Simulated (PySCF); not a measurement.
C2H6Al2Cl4, singlet, geometry from GFN2-xTB (such geometries of metal compounds can be far from the true shape); PBE/STO-3G run with PySCF.

PySCF was given this input:
```python
from pyscf import gto, scf, dft

mol = gto.Mole()
mol.atom = '''
    Al    1.28354974   -0.00405151   -0.04293520
    Al   -1.28327650    0.00430630   -0.05042458
    C     0.00687997    1.75758629   -0.39657645
    H     0.87197614    2.30426671    0.01970951
    H    -0.85705231    2.30989658    0.01466463
    H     0.01070645    1.96950739   -1.47152813
    Cl    1.90567531   -0.01135752    1.88696771
    Cl    2.56716234   -0.00392659   -1.61095405
    C    -0.00453054   -1.75539543   -0.40619720
    H    -0.87203976   -2.30432603    0.00202799
    H     0.85698869   -2.30995590    0.00707288
    H    -0.00206167   -1.96144605   -1.48229355
    Cl   -1.91668763    0.00108843    1.87581498
    Cl   -2.55768920    0.01276038   -1.62590713
'''
mol.basis = 'sto-3g'
mol.verbose = 4
mol.build()

mf = dft.RKS(mol)
mf.xc = 'pbe'
mf.conv_tol = 1e-11
mf.kernel()
```

### Question
Write the output that PySCF gives for this input, abridged.

### Answer

```
PySCF version 2.14.0

[INPUT] verbose = 4
[INPUT] num. atoms = 14
[INPUT] num. electrons = 112
[INPUT] charge = 0
[INPUT] spin (= nelec alpha-beta = 2S) = 0
[INPUT] symmetry False subgroup None
[INPUT] Mole.unit = angstrom
[INPUT] Symbol           X                Y                Z      unit          X                Y                Z       unit  Magmom
[INPUT]  1 Al     1.283549740000  -0.004051510000  -0.042935200000 AA    2.425557475857  -0.007656244291  -0.081135769103 Bohr   0.0
[INPUT]  2 Al    -1.283276500000   0.004306300000  -0.050424580000 AA   -2.425041127090   0.008137727610  -0.095288646146 Bohr   0.0
[INPUT]  3 C      0.006879970000   1.757586290000  -0.396576450000 AA    0.013001259045   3.321356728390  -0.749420877952 Bohr   0.0
[INPUT]  4 H      0.871976140000   2.304266710000   0.019709510000 AA    1.647796091755   4.354432999853   0.037245575949 Bohr   0.0
[INPUT]  5 H     -0.857052310000   2.309896580000   0.014664630000 AA   -1.619594140326   4.365071912269   0.027712134418 Bohr   0.0
[INPUT]  6 H      0.010706450000   1.969507390000  -1.471528130000 AA    0.020232258266   3.721829567407  -2.780785150293 Bohr   0.0
[INPUT]  7 Cl     1.905675310000  -0.011357520000   1.886967710000 AA    3.601204418246  -0.021462602254   3.565852177798 Bohr   0.0
[INPUT]  8 Cl     2.567162340000  -0.003926590000  -1.610954050000 AA    4.851233739898  -0.007420179703  -3.044261953759 Bohr   0.0
[INPUT]  9 C     -0.004530540000  -1.755395430000  -0.406197200000 AA   -0.008561479796  -3.317216603013  -0.767601460565 Bohr   0.0
[INPUT] 10 H     -0.872039760000  -2.304326030000   0.002027990000 AA   -1.647916316131  -4.354545098406   0.003832345683 Bohr   0.0
[INPUT] 11 H      0.856988690000  -2.309955900000   0.007072880000 AA    1.619473915950  -4.365184010823   0.013365806112 Bohr   0.0
[INPUT] 12 H     -0.002061670000  -1.961446050000  -1.482293550000 AA   -0.003895991659  -3.706595842610  -2.801128845709 Bohr   0.0
[INPUT] 13 Cl    -1.916687630000   0.001088430000   1.875814980000 AA   -3.622014687042   0.002056834606   3.544776572556 Bohr   0.0
[INPUT] 14 Cl    -2.557689200000   0.012760380000  -1.625907130000 AA   -4.833332099758   0.024113623445  -3.072519179678 Bohr   0.0

nuclear repulsion = 915.74123631434
number of shells = 42
number of NR pGTOs = 210
number of NR cGTOs = 70
basis = sto-3g
ecp = {}

******** <class 'pyscf.dft.rks.RKS'> ********
method = RKS
initial guess = minao
damping factor = 0
level_shift factor = 0
DIIS = <class 'pyscf.scf.diis.CDIIS'>
diis_start_cycle = 1
diis_space = 8
diis_damp = 0
SCF conv_tol = 1e-11
SCF conv_tol_grad = None
SCF max_cycles = 50
direct_scf = True
direct_scf_tol = 1e-13
XC library pyscf.dft.libxc version 7.1.2
    S. Lehtola, C. Steigemann, M. J. T. Oliveira, and M. A. L. Marques,  SoftwareX 7, 1–5 (2018)
XC functionals = pbe
    J. P. Perdew, K. Burke, and M. Ernzerhof,  Phys. Rev. Lett. 77, 3865 (1996)
    J. P. Perdew, K. Burke, and M. Ernzerhof,  Phys. Rev. Lett. 78, 1396 (1997)
    J. P. Perdew, K. Burke, and M. Ernzerhof,  Phys. Rev. Lett. 77, 3865 (1996)
    J. P. Perdew, K. Burke, and M. Ernzerhof,  Phys. Rev. Lett. 78, 1396 (1997)
radial grids:
    Treutler-Ahlrichs [JCP 102, 346 (1995); DOI:10.1063/1.469408] (M4) radial grids

becke partition: Becke, JCP 88, 2547 (1988); DOI:10.1063/1.454033
pruning grids: <function nwchem_prune>
grids dens level: 3
symmetrized grids: False
atomic radii adjust function: <function treutler_atomic_radii_adjust>
small_rho_cutoff = 0
Set gradient conv threshold to 3.16228e-06
Initial guess from minao.
tot grids = 200968
init E= -2376.97171293846
  HOMO = -0.409812026514127  LUMO = -0.0905467846169524  gap/eV = 8.68765
cycle= 1 E= -2377.58322980576  delta_E= -0.612  |g|= 0.682  |ddm|= 4.36
  HOMO = -0.178163795023151  LUMO = -0.0175048337562145  gap/eV = 4.37175
cycle= 2 E= -2377.50686652826  delta_E= 0.0764  |g|= 0.839  |ddm|= 2.88
  HOMO = -0.201001591490331  LUMO = 0.0498924262734  gap/eV = 6.82717
cycle= 3 E= -2377.77487756174  delta_E= -0.268  |g|= 0.0477  |ddm|= 1.61
  HOMO = -0.204289811201032  LUMO = 0.0400463431801429  gap/eV = 6.64873
cycle= 4 E= -2377.77544449208  delta_E= -0.000567  |g|= 0.0316  |ddm|= 0.125
  HOMO = -0.20522281826688  LUMO = 0.0415375061626109  gap/eV = 6.71469
cycle= 5 E= -2377.77576787456  delta_E= -0.000323  |g|= 0.00326  |ddm|= 0.051
  HOMO = -0.204702196736486  LUMO = 0.0418029443077488  gap/eV = 6.70775
cycle= 6 E= -2377.77577314073  delta_E= -5.27e-06  |g|= 0.000428  |ddm|= 0.00765
  HOMO = -0.204786662011234  LUMO = 0.0418220637556275  gap/eV = 6.71057
cycle= 7 E= -2377.77577324503  delta_E= -1.04e-07  |g|= 6.91e-05  |ddm|= 0.00128
  HOMO = -0.204781559797397  LUMO = 0.0418216265954658  gap/eV = 6.71041
cycle= 8 E= -2377.77577324807  delta_E= -3.04e-09  |g|= 6.12e-06  |ddm|= 0.000224
  HOMO = -0.204782283382363  LUMO = 0.0418219961169918  gap/eV = 6.71044
cycle= 9 E= -2377.77577324809  delta_E= -1.46e-11  |g|= 8.11e-07  |ddm|= 1.6e-05
  HOMO = -0.20478222614415  LUMO = 0.0418220418979072  gap/eV = 6.71044
cycle= 10 E= -2377.77577324809  delta_E= -3.64e-12  |g|= 4.94e-08  |ddm|= 1.79e-06
  HOMO = -0.204782225408275  LUMO = 0.0418220350755393  gap/eV = 6.71044
Extra cycle  E= -2377.77577324809  delta_E= 4.55e-12  |g|= 5.74e-08  |ddm|= 1.99e-07
converged SCF energy = -2377.77577324809
```
